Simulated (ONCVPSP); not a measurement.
## Building the ONCV potential for Hf (Z = 72) (PBE, scalar-relativistic).

ONCVPSP 4.0.1 was run on this input:

```
# ATOM AND REFERENCE CONFIGURATION
# atsym  z   nc   nv     iexc    psfile
  Hf 72.00   10    4        4      upf
#
#   n    l    f
    1    0    2.00
    2    0    2.00
    2    1    6.00
    3    0    2.00
    3    1    6.00
    3    2   10.00
    4    0    2.00
    4    1    6.00
    4    2   10.00
    4    3   14.00
    5    0    2.00
    5    1    6.00
    5    2    2.00
    6    0    1.75
#
# PSEUDOPOTENTIAL AND OPTIMIZATION
# lmax
    2
#
#   l,   rc,      ep,       ncon, nbas, qcut
    0    1.55    0.00    4    7    5.80
    1    1.65    0.00    4    8    8.90
    2    2.00    0.00    4    9    4.80
#
# LOCAL POTENTIAL
# lloc, lpopt,  rc(5),   dvloc0
    4    5    1.45    3.00
#
# VANDERBILT-KLEINMAN-BYLANDER PROJECTORs
# l, nproj, debl
    0    2    2.70
    1    2    1.70
    2    2    3.10
#
# MODEL CORE CHARGE
# icmod, fcfact, rcfact
    0    0.00    0.00
#
# LOG DERIVATIVE ANALYSIS
# epsh1, epsh2, depsh
   -4.00    5.00    0.02
#
# OUTPUT GRID
# rlmax, drl
    6.00    0.01
#
# TEST CONFIGURATIONS
# ncnf
    4
# nvcnf
#   n    l    f
    4
    5    0    2.00
    5    1    6.00
    5    2    2.00
    6    0    2.00
#
    4
    5    0    2.00
    5    1    6.00
    5    2    2.00
    6    0    1.00
#
    4
    5    0    2.00
    5    1    6.00
    5    2    2.00
    6    0    0.00
#
    5
    5    0    2.00
    5    1    6.00
    5    2    2.00
    6    0    0.00
    6    1    2.00
#
```

Command:

```bash
oncvpsp.x < Hf.dat > Hf.out
```

The program printed (shortened: citation, most of the input echo, consistency checks and plot data are left out):

```
ONCVPSP  (Optimized Norm-Conservinng Vanderbilt PSeudopotential)
scalar-relativistic version 4.0.1

#   n    l    f        energy (Ha)
    1    0    2.00    -2.3993649E+03
    2    0    2.00    -4.1038162E+02
    2    1    6.00    -3.6031669E+02
    3    0    2.00    -9.3552315E+01
    3    1    6.00    -7.8598127E+01
    3    2   10.00    -6.0910368E+01
    4    0    2.00    -1.8894687E+01
    4    1    6.00    -1.3989704E+01
    4    2   10.00    -7.6538074E+00
    4    3   14.00    -6.7744352E-01
    5    0    2.00    -2.5215799E+00
    5    1    6.00    -1.3663277E+00
    5    2    2.00    -1.5472261E-01
    6    0    1.75    -2.3895541E-01

Reference configufation results
  iterations    33
  all-electron total energy (Ha)   -1.50781636D+04

Begin loop to  construct optimized pseudo wave functions
and semi-local pseudopoentials for all angular momenta

Calculating optimized projector #   1

 for l=   0

    Fraction of norm inside rc  0.866206
    Optimizing pswf for qcut=   5.80 a_B^-1,  ecut=  16.84 Ha
    Residual kinetic energy error=  1.78D-03 Ha

    Energy error per electron        Cutoff
         Ha          eV             Ha
         0.01000     0.27211       13.44
         0.00100     0.02721       23.63
         0.00010     0.00272       50.02
         0.00001     0.00027       70.19

Calculating optimized projector #   2

 for l=   0

    Fraction of norm inside rc  0.041780
    Optimizing pswf for qcut=   5.80 a_B^-1,  ecut=  16.84 Ha
    Residual kinetic energy error=  5.74D-04 Ha

    Energy error per electron        Cutoff
         Ha          eV             Ha
         0.01000     0.27211       10.42
         0.00100     0.02721       15.71
         0.00010     0.00272       29.56
         0.00001     0.00027       56.22

   Wellstate for l =  1  n =  6
     eigenvalue =   0.3337
     asymptotic potential =   0.8337
     half-point radius =  3.2297

Calculating optimized projector #   1

 for l=   1

    Fraction of norm inside rc  0.775934
    Optimizing pswf for qcut=   8.90 a_B^-1,  ecut=  39.57 Ha
    Residual kinetic energy error=  1.88D-07 Ha

    Energy error per electron        Cutoff
         Ha          eV             Ha
         0.01000     0.27211       18.07
         0.00100     0.02721       25.06
         0.00010     0.00272       30.08
         0.00001     0.00027       33.85

Calculating optimized projector #   2

 for l=   1

    Fraction of norm inside rc  0.098472
    Optimizing pswf for qcut=   8.90 a_B^-1,  ecut=  39.57 Ha
    Residual kinetic energy error=  2.25D-07 Ha

    Energy error per electron        Cutoff
         Ha          eV             Ha
         0.01000     0.27211       14.32
         0.00100     0.02721       23.59
         0.00010     0.00272       29.51
         0.00001     0.00027       33.82

   Wellstate for l =  2  n =  7
     eigenvalue =   2.9453
     asymptotic potential =   3.4453
     half-point radius =  3.3730

Calculating optimized projector #   1

 for l=   2

    Fraction of norm inside rc  0.427679
    Optimizing pswf for qcut=   4.80 a_B^-1,  ecut=  11.52 Ha
    Residual kinetic energy error=  5.95D-04 Ha

    Energy error per electron        Cutoff
         Ha          eV             Ha
         0.01000     0.27211        8.19
         0.00100     0.02721       11.01
         0.00010     0.00272       29.65
         0.00001     0.00027       73.14

Calculating optimized projector #   2

 for l=   2

    Fraction of norm inside rc  0.151957
    Optimizing pswf for qcut=   4.80 a_B^-1,  ecut=  11.52 Ha
    Residual kinetic energy error=  5.97D-03 Ha

    Energy error per electron        Cutoff
         Ha          eV             Ha
         0.01000     0.27211       10.78
         0.00100     0.02721       15.09
         0.00010     0.00272       38.70
         0.00001     0.00027       87.08

Construct Vanderbilt / Kleinmman-Bylander projectors

B matrix Hermiticity error, ll=   0
   1   2    2.7038E-04

  Orthonormal projector coefficients  7.1508E+00 -4.2021E-01

B matrix Hermiticity error, ll=   1
   1   2    2.3827E-04

  Orthonormal projector coefficients  5.8750E+00 -1.4232E-01

B matrix Hermiticity error, ll=   2
   1   2   -2.3722E-04

  Orthonormal projector coefficients  3.7602E+01  1.4261E+00

Pseudoatom total energy  -49.047487

Diagnostic tests using Vanderbilt-Kleinman-Bylander pseudopotentials
  1 or more projectors used as specified by nproj input data

   l    rcore       rmatch      e in        delta e   norm test  slope test

   0   1.5519575   1.5990782  -2.5215799  -0.0000074   1.0002171   1.0002204
   0   1.5519575   1.5990782  -0.2389554   0.0000044   1.0000470   1.0000484

   1   1.6575155   1.7078413  -1.3663277  -0.0000103   1.0001426   1.0001542
   1   1.6575155   1.7078413   0.3336723  -0.0000089   1.0003331   1.0003331

   2   2.0072108   2.0681540  -0.1547226   0.0000074   1.0000686   1.0001472
   2   2.0072108   2.0681540   2.9452774   0.0001291   1.0001290   1.0001290

 Testing for bound ghosts
   n   l    E NL Schr. Eq   E Basis Diag.   E Cutoff

   1   0       -2.521587       -2.521582     78.66
   2   0       -0.238951       -0.130059     78.66

   2   1       -1.366338       -1.366275    110.31

   3   2       -0.154715       -0.147044    109.81

 Testing for highly-localized positive-energy ghosts
       l    <radius>/rc     E Basis Diag.   E Cutoff

       2        0.413334       25.845033    109.81  WARNING - GHOST(+)

       2        0.628179       43.994981    109.81  WARNING - GHOST(+)

       2        0.361797       71.994946    109.81  WARNING - GHOST(+)

Test configuration 0

   n   l     f        eae           eps        diff
   1   0  2.0000-2399.36485015
   2   0  2.0000 -410.38161826
   2   1  6.0000 -360.31668687
   3   0  2.0000  -93.55231454
   3   1  6.0000  -78.59812652
   3   2 10.0000  -60.91036823
   4   0  2.0000  -18.89468654
   4   1  6.0000  -13.98970394
   4   2 10.0000   -7.65380739
   4   3 14.0000   -0.67744352
   5   0  2.0000   -2.52157992   -2.52158736   -7.44D-06
   5   1  6.0000   -1.36632769   -1.36633794   -1.03D-05
   5   2  2.0000   -0.15472261   -0.15471522    7.39D-06
   6   0  1.7500   -0.23895541   -0.23895099    4.41D-06

    Total energies and differences
      AE_ref= -1.50781636D+04  AE_tst= -1.50781636D+04  dif=  0.00D+00
      PS_ref= -4.90474871D+01  PS_tst= -4.90474871D+01  dif=  7.11D-15
      PSP excitation error= -7.11D-15

Test configuration 1

   n   l     f        eae           eps        diff
   1   0  2.0000-2399.30568621
   2   0  2.0000 -410.32280412
   2   1  6.0000 -360.25786044
   3   0  2.0000  -93.49347343
   3   1  6.0000  -78.53928473
   3   2 10.0000  -60.85154841
   4   0  2.0000  -18.83584153
   4   1  6.0000  -13.93086894
   4   2 10.0000   -7.59500160
   4   3 14.0000   -0.61866015
   5   0  2.0000   -2.46279842   -2.46271432    8.41D-05
   5   1  6.0000   -1.30732029   -1.30726209    5.82D-05
   5   2  2.0000   -0.09881713   -0.09880611    1.10D-05
   6   0  2.0000   -0.18773180   -0.18776307   -3.13D-05

    Total energies and differences
      AE_ref= -1.50781636D+04  AE_tst= -1.50782169D+04  dif= -5.33D-02
      PS_ref= -4.90474871D+01  PS_tst= -4.91007833D+01  dif= -5.33D-02
      PSP excitation error=  2.44D-05

Test configuration 2

   n   l     f        eae           eps        diff
   1   0  2.0000-2399.56221865
   2   0  2.0000 -410.57774446
   2   1  6.0000 -360.51286416
   3   0  2.0000  -93.74834921
   3   1  6.0000  -78.79416547
   3   2 10.0000  -61.10635536
   4   0  2.0000  -19.09076714
   4   1  6.0000  -14.18576903
   4   2 10.0000   -7.84979571
   4   3 14.0000   -0.87331243
   5   0  2.0000   -2.71739516   -2.71798391   -5.89D-04
   5   1  6.0000   -1.56237824   -1.56279227   -4.14D-04
   5   2  2.0000   -0.33833498   -0.33829043    4.46D-05
   6   0  1.0000   -0.40333574   -0.40304781    2.88D-04

    Total energies and differences
      AE_ref= -1.50781636D+04  AE_tst= -1.50779237D+04  dif=  2.40D-01
      PS_ref= -4.90474871D+01  PS_tst= -4.88076196D+01  dif=  2.40D-01
      PSP excitation error=  4.01D-06

Test configuration 3

   n   l     f        eae           eps        diff
   1   0  2.0000-2399.86452485
   2   0  2.0000 -410.87786526
   2   1  6.0000 -360.81309086
   3   0  2.0000  -94.04788888
   3   1  6.0000  -79.09371685
   3   2 10.0000  -61.40587446
   4   0  2.0000  -19.39047334
   4   1  6.0000  -14.48549530
   4   2 10.0000   -8.14945118
   4   3 14.0000   -1.17266053
   5   0  2.0000   -3.01650037   -3.01859953   -2.10D-03
   5   1  6.0000   -1.86045423   -1.86183887   -1.38D-03
   5   2  2.0000   -0.61387286   -0.61349443    3.78D-04

    Total energies and differences
      AE_ref= -1.50781636D+04  AE_tst= -1.50774026D+04  dif=  7.61D-01
      PS_ref= -4.90474871D+01  PS_tst= -4.82871367D+01  dif=  7.60D-01
      PSP excitation error=  6.22D-04

Test configuration 4

   n   l     f        eae           eps        diff
   1   0  2.0000-2399.41114889
   2   0  2.0000 -410.42681753
   2   1  6.0000 -360.36185545
   3   0  2.0000  -93.59753494
   3   1  6.0000  -78.64334089
   3   2 10.0000  -60.95555110
   4   0  2.0000  -18.94016883
   4   1  6.0000  -14.03518376
   4   2 10.0000   -7.69922487
   4   3 14.0000   -0.72277035
   5   0  2.0000   -2.56741671   -2.56892879   -1.51D-03
   5   1  6.0000   -1.41132858   -1.41246979   -1.14D-03
   5   2  2.0000   -0.18203528   -0.18196152    7.38D-05
   6   1  2.0000   -0.09662023   -0.09662962   -9.39D-06

    Total energies and differences
      AE_ref= -1.50781636D+04  AE_tst= -1.50779279D+04  dif=  2.36D-01
      PS_ref= -4.90474871D+01  PS_tst= -4.88120394D+01  dif=  2.35D-01
      PSP excitation error=  2.19D-04
```

The run took about 3.9 s on one core of a shared server CPU.
